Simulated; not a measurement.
Total energies of Ga(NH2tBu)Cl3 (C₄H₁₁Cl₃GaN) from the program at PBE0-D4/def2-TZVP, gas phase (1 Eh = 27.2114 eV = 2625.5 kJ/mol). The reference geometry is relaxed at PBE-D4/def2-SVP.

Cartesian coordinates in Å:
```
Ga -1.404 0.725 2.097
N 0.271 0.502 0.866
C 0.333 -0.168 -0.488
C 1.779 -0.061 -0.998
C -0.072 -1.636 -0.317
C -0.628 0.565 -1.431
H 0.608 1.476 0.780
H 0.952 0.054 1.501
H 2.093 0.998 -1.107
H 1.874 -0.542 -1.991
H 2.489 -0.568 -0.311
H 0.601 -2.162 0.392
H -1.104 -1.732 0.068
H -0.007 -2.156 -1.293
H -1.673 0.507 -1.074
H -0.364 1.639 -1.523
H -0.573 0.114 -2.441
Cl -0.278 1.748 3.675
Cl -2.090 -1.282 2.599
Cl -2.808 1.978 0.998
```

```csv
state,geometry,energy (Eh)
charge 0 singlet,reference,-3518.65376
charge 1 doublet,reference,-3518.27453
charge -1 doublet,reference,-3518.62609
charge -1 doublet,relaxed at PBE-D4/def2-SVP,-3518.66938
free Ga atom (doublet),–,-1924.55212
free N atom (quartet),–,-54.54382
free C atom (triplet),–,-37.80537
free H atom (doublet),–,-0.50104
free Cl atom (doublet),–,-459.99739
```

(1) Work out the vertical ionisation energy to the doublet.

(2) Work out the vertical electron affinity, to the doublet.

(3) Give the fundamental gap IE − EA, the Mulliken electronegativity (IE + EA)/2 and the hardness (IE − EA)/2.

(4) How much does the charge -1 doublet relax, and what is the adiabatic electron affinity?

(5) What is the binding energy per atom against free atoms?

(1) E(charge 1 doublet) − E(charge 0 singlet) = -3518.27453 − (-3518.65376) = 0.37923 Eh = 10.32 eV. For comparison, −ε of the highest occupied level is 8.45 eV at this level, 1.87 eV less.

(2) E(charge 0 singlet) − E(charge -1 doublet) = -3518.65376 − (-3518.62609) = -0.02767 Eh = -0.75 eV; negative, so the extra electron isn't bound. The basis lacks diffuse functions, which makes affinities too small.

(3) From the values in Eh: IE − EA = 0.37923 − (-0.02767) = 0.40690 Eh = 11.07 eV; (IE + EA)/2 = 4.78 eV; (IE − EA)/2 = 5.54 eV. The HOMO–LUMO gap of the same run is 7.89 eV, 3.18 eV smaller than the fundamental gap.

(4) Relaxation: -3518.62609 − (-3518.66938) = 0.04329 Eh = 1.18 eV. Adiabatic electron affinity: 0.01562 Eh = 0.43 eV, without zero-point energy. 

(5) Atoms: 1 × (-1924.55212) + 1 × (-54.54382) + 4 × (-37.80537) + 11 × (-0.50104) + 3 × (-459.99739) = -3515.82103 Eh. Binding: -3515.82103 − (-3518.65376) = 2.83273 Eh = 77.08 eV, or 3.85 eV for each of 20 atoms (no zero-point energy, no counterpoise term).

At PBE0-D4/def2-TZVP the highest occupied level of the charge -1 doublet lies above zero (up to 2.09 eV). By energy differences it is unbound by 0.75 eV (vertical, to the charge 0 singlet, at PBE0-D4/def2-TZVP) and held by the finite basis.

Time and hardware: 4 timed runs behind this (PBE0-D4/def2-TZVP single point; inputs of 20 atoms) took 3.3 to 9.5 s of wall time each, on one NVIDIA H100 GPU, with 2 threads of AMD EPYC 7R13. Launch command: `dft run in.yaml --threads 2 --pin off --events-out ev --progress --plain --max-ram 32768MiB --backend cuda --devices 0, --max-vram 18GiB`. The hosts and some GPUs were shared with other jobs. The program was a development build.
